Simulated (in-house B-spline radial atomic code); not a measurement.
Inner levels of livermorium as electrons are removed. A shift is the extra binding of the orbital against the neutral atom ([Rn] 5f14 6d10 7s2 7p1/2(2) 7p3/2(2)). The density at the nucleus is averaged over the nuclear charge. Computed with a B-spline radial code for spherical atoms: Dirac-Hartree-Fock, jj configuration that fills j = l - 1/2 first, finite nuclei.

For ions that NIST doesn't list, the configuration is carried over from the isoelectronic series.

A number in brackets counts the electrons of a j subshell.

```json
{"ion": "Lv", "configuration": "[Rn] 5f14 6d10 7s2 7p1/2(2) 7p3/2(2)", "shift of 4d5/2 (eV)": "0", "shift of 5d3/2 (eV)": "0", "shift of 4p3/2 (eV)": "0", "radius of 4d5/2 (bohr)": "0.2573", "radius of 5d3/2 (bohr)": "0.54042", "radius of 4p3/2 (bohr)": "0.25452", "Σ<r²> (bohr²)": "95.898", "change of density at nucleus (bohr⁻³)": "-"}
{"ion": "Lv+", "configuration": "[Rn] 5f14 6d10 7s2 7p1/2(2) 7p3/2(1)", "shift of 4d5/2 (eV)": "7.4471", "shift of 5d3/2 (eV)": "7.4493", "shift of 4p3/2 (eV)": "7.4402", "radius of 4d5/2 (bohr)": "0.2573", "radius of 5d3/2 (bohr)": "0.54041", "radius of 4p3/2 (bohr)": "0.25452", "Σ<r²> (bohr²)": "78.047", "change of density at nucleus (bohr⁻³)": "303"}
{"ion": "Lv2+", "configuration": "[Rn] 5f14 6d10 7s2 7p1/2(2)", "shift of 4d5/2 (eV)": "16.085", "shift of 5d3/2 (eV)": "16.084", "shift of 4p3/2 (eV)": "16.066", "radius of 4d5/2 (bohr)": "0.2573", "radius of 5d3/2 (bohr)": "0.5404", "radius of 4p3/2 (bohr)": "0.25452", "Σ<r²> (bohr²)": "65.605", "change of density at nucleus (bohr⁻³)": "710.8"}
{"ion": "Lv3+", "configuration": "[Rn] 5f14 6d10 7s2 7p1/2(1)", "shift of 4d5/2 (eV)": "27.534", "shift of 5d3/2 (eV)": "27.479", "shift of 4p3/2 (eV)": "27.511", "radius of 4d5/2 (bohr)": "0.25729", "radius of 5d3/2 (bohr)": "0.54033", "radius of 4p3/2 (bohr)": "0.25452", "Σ<r²> (bohr²)": "58.673", "change of density at nucleus (bohr⁻³)": "441.2"}
{"ion": "Lv4+", "configuration": "[Rn] 5f14 6d10 7s2", "shift of 4d5/2 (eV)": "39.741", "shift of 5d3/2 (eV)": "39.606", "shift of 4p3/2 (eV)": "39.712", "radius of 4d5/2 (bohr)": "0.25729", "radius of 5d3/2 (bohr)": "0.54024", "radius of 4p3/2 (bohr)": "0.25452", "Σ<r²> (bohr²)": "52.623", "change of density at nucleus (bohr⁻³)": "64"}
{"ion": "Lv5+", "configuration": "[Rn] 5f14 6d10 7s1", "shift of 4d5/2 (eV)": "53.552", "shift of 5d3/2 (eV)": "53.339", "shift of 4p3/2 (eV)": "53.505", "radius of 4d5/2 (bohr)": "0.25729", "radius of 5d3/2 (bohr)": "0.54015", "radius of 4p3/2 (bohr)": "0.25451", "Σ<r²> (bohr²)": "47.907", "change of density at nucleus (bohr⁻³)": "-3817.2"}
{"ion": "Lv6+", "configuration": "[Rn] 5f14 6d3/2(4) 6d5/2(5) 7s1", "shift of 4d5/2 (eV)": "71.054", "shift of 5d3/2 (eV)": "70.767", "shift of 4p3/2 (eV)": "71.059", "radius of 4d5/2 (bohr)": "0.25729", "radius of 5d3/2 (bohr)": "0.54002", "radius of 4p3/2 (bohr)": "0.25451", "Σ<r²> (bohr²)": "44.683", "change of density at nucleus (bohr⁻³)": "-3186.9"}
{"ion": "Lv7+", "configuration": "[Rn] 5f14 6d3/2(4) 6d5/2(3) 7s2", "shift of 4d5/2 (eV)": "92.557", "shift of 5d3/2 (eV)": "92.165", "shift of 4p3/2 (eV)": "92.695", "radius of 4d5/2 (bohr)": "0.2573", "radius of 5d3/2 (bohr)": "0.5398", "radius of 4p3/2 (bohr)": "0.2545", "Σ<r²> (bohr²)": "42.79", "change of density at nucleus (bohr⁻³)": "2886"}
{"ion": "Lv8+", "configuration": "[Rn] 5f14 6d3/2(4) 6d5/2(2) 7s2", "shift of 4d5/2 (eV)": "111.61", "shift of 5d3/2 (eV)": "111.05", "shift of 4p3/2 (eV)": "111.81", "radius of 4d5/2 (bohr)": "0.25729", "radius of 5d3/2 (bohr)": "0.53959", "radius of 4p3/2 (bohr)": "0.25449", "Σ<r²> (bohr²)": "40.027", "change of density at nucleus (bohr⁻³)": "3910.3"}
{"ion": "Lv9+", "configuration": "[Rn] 5f14 6d3/2(4) 6d5/2(1) 7s2", "shift of 4d5/2 (eV)": "131.32", "shift of 5d3/2 (eV)": "130.55", "shift of 4p3/2 (eV)": "131.59", "radius of 4d5/2 (bohr)": "0.25729", "radius of 5d3/2 (bohr)": "0.53936", "radius of 4p3/2 (bohr)": "0.25448", "Σ<r²> (bohr²)": "37.455", "change of density at nucleus (bohr⁻³)": "4980.8"}
{"ion": "Lv10+", "configuration": "[Rn] 5f14 6d3/2(4) 6d5/2(1) 7s1", "shift of 4d5/2 (eV)": "?", "shift of 5d3/2 (eV)": "?", "shift of 4p3/2 (eV)": "?", "radius of 4d5/2 (bohr)": "?", "radius of 5d3/2 (bohr)": "?", "radius of 4p3/2 (bohr)": "?", "Σ<r²> (bohr²)": "?", "change of density at nucleus (bohr⁻³)": "?"}
{"ion": "Lv11+", "configuration": "[Rn] 5f14 6d3/2(4) 6d5/2(1)", "shift of 4d5/2 (eV)": "165.41", "shift of 5d3/2 (eV)": "164.17", "shift of 4p3/2 (eV)": "165.66", "radius of 4d5/2 (bohr)": "0.25728", "radius of 5d3/2 (bohr)": "0.53896", "radius of 4p3/2 (bohr)": "0.25447", "Σ<r²> (bohr²)": "30.883", "change of density at nucleus (bohr⁻³)": "-5790.5"}
{"ion": "Lv12+", "configuration": "[Rn] 5f14 6d3/2(4)", "shift of 4d5/2 (eV)": "186.8", "shift of 5d3/2 (eV)": "185.23", "shift of 4p3/2 (eV)": "187.13", "radius of 4d5/2 (bohr)": "0.25727", "radius of 5d3/2 (bohr)": "0.53865", "radius of 4p3/2 (bohr)": "0.25446", "Σ<r²> (bohr²)": "28.801", "change of density at nucleus (bohr⁻³)": "-5165.7"}
{"ion": "Lv13+", "configuration": "[Rn] 5f14 6d3/2(3)", "shift of 4d5/2 (eV)": "?", "shift of 5d3/2 (eV)": "?", "shift of 4p3/2 (eV)": "?", "radius of 4d5/2 (bohr)": "?", "radius of 5d3/2 (bohr)": "?", "radius of 4p3/2 (bohr)": "?", "Σ<r²> (bohr²)": "?", "change of density at nucleus (bohr⁻³)": "?"}
{"ion": "Lv14+", "configuration": "[Rn] 5f14 6d3/2(2)", "shift of 4d5/2 (eV)": "232.89", "shift of 5d3/2 (eV)": "229.46", "shift of 4p3/2 (eV)": "233.22", "radius of 4d5/2 (bohr)": "0.25723", "radius of 5d3/2 (bohr)": "0.53882", "radius of 4p3/2 (bohr)": "0.25442", "Σ<r²> (bohr²)": "25.167", "change of density at nucleus (bohr⁻³)": "-3456.4"}
{"ion": "Lv15+", "configuration": "[Rn] 5f14 6d3/2(1)", "shift of 4d5/2 (eV)": "256.78", "shift of 5d3/2 (eV)": "252.3", "shift of 4p3/2 (eV)": "257.12", "radius of 4d5/2 (bohr)": "0.2572", "radius of 5d3/2 (bohr)": "0.53852", "radius of 4p3/2 (bohr)": "0.2544", "Σ<r²> (bohr²)": "23.479", "change of density at nucleus (bohr⁻³)": "-2524.7"}
{"ion": "Lv16+", "configuration": "[Rn] 5f14", "shift of 4d5/2 (eV)": "281.23", "shift of 5d3/2 (eV)": "275.6", "shift of 4p3/2 (eV)": "281.57", "radius of 4d5/2 (bohr)": "0.25717", "radius of 5d3/2 (bohr)": "0.53819", "radius of 4p3/2 (bohr)": "0.25438", "Σ<r²> (bohr²)": "21.866", "change of density at nucleus (bohr⁻³)": "-1542"}
{"ion": "Lv17+", "configuration": "[Rn] 5f5/2(6) 5f7/2(7)", "shift of 4d5/2 (eV)": "318.34", "shift of 5d3/2 (eV)": "309.8", "shift of 4p3/2 (eV)": "318.78", "radius of 4d5/2 (bohr)": "0.25707", "radius of 5d3/2 (bohr)": "0.53595", "radius of 4p3/2 (bohr)": "0.25432", "Σ<r²> (bohr²)": "21.035", "change of density at nucleus (bohr⁻³)": "472.6"}
{"ion": "Lv18+", "configuration": "[Rn] 5f5/2(6) 5f7/2(6)", "shift of 4d5/2 (eV)": "356.3", "shift of 5d3/2 (eV)": "344.62", "shift of 4p3/2 (eV)": "356.83", "radius of 4d5/2 (bohr)": "0.25696", "radius of 5d3/2 (bohr)": "0.53367", "radius of 4p3/2 (bohr)": "0.25425", "Σ<r²> (bohr²)": "20.242", "change of density at nucleus (bohr⁻³)": "2557.5"}
{"ion": "Lv19+", "configuration": "[Rn] 5f5/2(6) 5f7/2(5)", "shift of 4d5/2 (eV)": "?", "shift of 5d3/2 (eV)": "?", "shift of 4p3/2 (eV)": "?", "radius of 4d5/2 (bohr)": "?", "radius of 5d3/2 (bohr)": "?", "radius of 4p3/2 (bohr)": "?", "Σ<r²> (bohr²)": "?", "change of density at nucleus (bohr⁻³)": "?"}
{"ion": "Lv20+", "configuration": "[Rn] 5f5/2(6) 5f7/2(4)", "shift of 4d5/2 (eV)": "434.67", "shift of 5d3/2 (eV)": "416.03", "shift of 4p3/2 (eV)": "435.41", "radius of 4d5/2 (bohr)": "0.25671", "radius of 5d3/2 (bohr)": "0.52901", "radius of 4p3/2 (bohr)": "0.25409", "Σ<r²> (bohr²)": "18.757", "change of density at nucleus (bohr⁻³)": "6942.4"}
```

Problem. Fill in the row of Lv10+.

Solution. shift of 4d5/2 (eV): 148.12; shift of 5d3/2 (eV): 147.14; shift of 4p3/2 (eV): 148.39; radius of 4d5/2 (bohr): 0.25728; radius of 5d3/2 (bohr): 0.53917; radius of 4p3/2 (bohr): 0.25448; Σ<r²> (bohr²): 34.078; change of density at nucleus (bohr⁻³): -190.6.

Problem. Fill in the row of Lv13+.

Solution. shift of 4d5/2 (eV): 209.55; shift of 5d3/2 (eV): 207.1; shift of 4p3/2 (eV): 209.89; radius of 4d5/2 (bohr): 0.25725; radius of 5d3/2 (bohr): 0.53908; radius of 4p3/2 (bohr): 0.25444; Σ<r²> (bohr²): 26.938; change of density at nucleus (bohr⁻³): -4336.3.

Problem. Fill in the row of Lv19+.

Solution. shift of 4d5/2 (eV): 395.08; shift of 5d3/2 (eV): 380.03; shift of 4p3/2 (eV): 395.71; radius of 4d5/2 (bohr): 0.25684; radius of 5d3/2 (bohr): 0.53136; radius of 4p3/2 (bohr): 0.25417; Σ<r²> (bohr²): 19.484; change of density at nucleus (bohr⁻³): 4715.

Cost: 21 timed runs behind this needed 1.1 to 3.3 s of wall time each (median 1.8 s), on one thread (processor not recorded).
